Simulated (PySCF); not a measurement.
C₂H₆AuClS, singlet, at a GFN2-xTB geometry (such geometries of metal compounds can be far from the true shape) (core potentials on Au).

PySCF was given this input:
```python
from pyscf import gto, scf, dft

mol = gto.M(
    atom='''
Au    0.30476723   -0.29058866   -0.00028544
Cl    2.38811518   -1.05151819    0.36297581
C    -1.56665316    2.07998053   -1.32026965
S    -1.86517650    0.56366068   -0.36026115
C    -2.29171734    1.31702382    1.23988425
H    -0.81144257    2.68884717   -0.83391350
H    -2.50458318    2.62116853   -1.40614405
H    -1.22402796    1.77452577   -2.30342799
H    -1.49240385    1.97229823    1.57051595
H    -2.42836961    0.50724411    1.94902311
H    -3.22069459    1.86763247    1.12239821
''',
    basis='def2-svp',
    ecp={'Au': 'def2-svp'},
    verbose=5,
)

mf = dft.RKS(mol)
mf.xc = 'pbe0'
mf.disp = 'd3zero'
mf = mf.density_fit(auxbasis='def2-universal-jkfit')
mf.kernel()
mf.analyze()
```

Problem. What does this run give for the dipole moment, total energy, nuclear repulsion energy, HOMO-LUMO gap?

Solution. 
```
Property                           Result
------------------------  ---------------
dipole moment                      8.24 D
total energy              -2146.595769 Ry
nuclear repulsion energy      369.4575 Eh
HOMO-LUMO gap                     6.49 eV
```

Problem. Roughly what does it cost on one core?

Solution. very roughly 17 core-seconds.
